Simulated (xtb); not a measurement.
The aim was a calculation of F₂Sr, singlet, at a GFN2-xTB geometry (such geometries of metal compounds can be far from the true shape), atoms displaced at random by about 0.06 Å a coordinate with GFN2-xTB run with xtb 6.7.1.

Input for xtb:
```
$ xtb mol.xyz --gfn 2 --chrg 0 --uhf 0 --opt --alpb acetoniitrile --json

# file mol.xyz
3

Sr    -0.41192160    -0.02833153     0.03221339
F      0.78239166     1.31077948    -0.81615515
F      1.04119746    -0.97568895     1.03102092
```

It wrote (shortened):

```
   ID    Z sym.   atoms
    1   38 Sr     1
    2    9 F      2, 3

           -------------------------------------------------
          |                Calculation Setup                |
           -------------------------------------------------

########################################################################
[ERROR] Program stopped due to fatal error
-2- Could not setup defaults
-1- solv_model_loadInternalParam: solvent: 'acetoniitrile' is not parametrized
########################################################################
```

Question: Diagnose this run.

Answer: The solvent name is misspelt. The program stops before any SCF cycle: `-1- solv_model_loadInternalParam: solvent: 'acetoniitrile' is not parametrized`. Mend: a solvent from the ALPB list, or none as in the mended run.
```diff
-$ xtb mol.xyz --gfn 2 --chrg 0 --uhf 0 --opt --alpb acetoniitrile --json
+$ xtb mol.xyz --gfn 2 --chrg 0 --uhf 0 --opt --json
```
The mended run converges to -10.04462 Eh.
